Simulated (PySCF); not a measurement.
Gas-phase reaction: 2 SnH₃Cl + 2 Cl + 3 C₄H₆ (butadiene) ⇌ 2 SnCl₂ + 3 C₄H₈ (1-butene)

Energies from PySCF (xtb for GFN2), thermal terms from the rigid-rotor harmonic-oscillator model, ideal gas at 1 bar. † marks an energy on the PBE0/def2-TZVP geometry and frequencies; other levels use their own. CCSD(T) freezes the core. Open shells (unrestricted): Cl (multiplicity 2); the rest are closed-shell singlets. GFN2 has no spin-polarisation term. Spin-orbit splitting is ignored; it lowers the true energy and changes the entropy of Cl. B3LYP is the form with VWN-RPA correlation. Sn: scalar-relativistic def2 core potential, no spin-orbit coupling. SnH₃Cl: computed as isolated molecules; such fragments, hydroxides, amides, oligomers or adducts are transient or little studied in the gas. CCSD(T) isn't extrapolated to the basis-set limit.

| level | ΔH°(298 K), kJ |
|---|---|
| B3LYP/def2-TZVP† | -949 |
| BLYP/def2-TZVP† | [?] |
| CCSD(T)/def2-SVP† | -890 |
| GFN2-xTB | -1265 |
| M06-2X/def2-TZVP† | [?] |
| PBE/def2-SVP | -1017 |
| PBE/def2-TZVP† | [?] |
| PBE0/def2-QZVP† | -994 |
| PBE0/def2-SVP† | [?] |
| r2SCAN/def2-TZVP† | -983 |
| LDA/def2-TZVP† | -1105 |

Question: Complete the blanks.

Answer: 
- BLYP/def2-TZVP†, ΔH°(298 K), kJ: -939
- M06-2X/def2-TZVP†, ΔH°(298 K), kJ: -1007
- PBE/def2-TZVP†, ΔH°(298 K), kJ: -1003
- PBE0/def2-SVP†, ΔH°(298 K), kJ: -1006
